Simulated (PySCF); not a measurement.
C5H4F2O, SMILES C=C=COC=C(F)F. Atoms are numbered in the order given.

```xyz
12

C     -3.1726    -0.0748    -0.8164
C     -2.1838    -0.7643    -0.3072
C     -1.2154    -1.4962     0.1967
O      0.0288    -1.0708     0.5538
C      0.2656     0.2651     0.4946
C      1.4535     0.7231     0.1083
F      1.7644     1.9971     0.1130
F      2.4531    -0.0192    -0.2900
H     -3.9122     0.4283    -0.1810
H     -3.3008     0.0285    -1.9011
H     -1.3360    -2.5656     0.3888
H     -0.5230     0.9569     0.8003
```

The structure is a stationary point at PBE0-D3(BJ)/def2-SVP. The structure was generated by enumeration, and PubChem lists no compound with its InChIKey, so it may never have been made. One conformer was computed; it need not be the lowest.

All values below come from PBE/def2-TZVP in PySCF.

ESP charges are fitted to the potential on shells at 1.4 to 2.0 van der Waals radii. Atomic charges (e):

| atom | IAO | meta-Löwdin | Löwdin | ESP fit |
|---|---|---|---|---|
| C1 | -0.32 | -0.26 | -0.19 | -0.51 |
| C2 | -0.07 | -0.07 | -0.13 | 0.06 |
| C3 | -0.01 | 0.02 | -0.28 | ___ |
| O4 | -0.26 | -0.25 | 0.32 | ___ |
| C5 | -0.09 | -0.06 | -0.29 | ___ |
| C6 | 0.50 | 0.48 | -0.52 | 0.37 |
| F7 | -0.22 | -0.21 | 0.26 | ___ |
| F8 | -0.22 | -0.21 | 0.27 | ___ |
| H9 | 0.17 | 0.14 | 0.14 | ___ |
| H10 | 0.17 | 0.14 | 0.14 | ___ |
| H11 | 0.18 | 0.15 | 0.15 | 0.15 |
| H12 | 0.17 | 0.14 | 0.15 | 0.20 |

Task: What belongs in the gaps? (The exact figures need the calculation; the answer reports its results.)

Result: 
- C3, ESP fit: -0.08
- O4, ESP fit: -0.10
- C5, ESP fit: -0.27
- F7, ESP fit: -0.14
- F8, ESP fit: -0.11
- H9, ESP fit: 0.22
- H10, ESP fit: 0.22

Computed Mayer and Wiberg (Löwdin basis) orders of the bonds:
| bond | Mayer | Wiberg |
|---|---|---|
| C1–C2 | 2.00 | 2.19 |
| C2–C3 | 1.82 | 2.01 |
| C3–O4 | 1.08 | 1.55 |
| O4–C5 | 1.03 | 1.52 |
| C5–C6 | 1.77 | 1.96 |
| C6–F7 | 1.15 | 1.84 |
| C6–F8 | 1.19 | 1.86 |
| C1–H9 | 0.93 | 0.87 |
| C1–H10 | 0.92 | 0.87 |
| C3–H11 | 0.96 | 0.83 |
| C5–H12 | 0.93 | 0.83 |
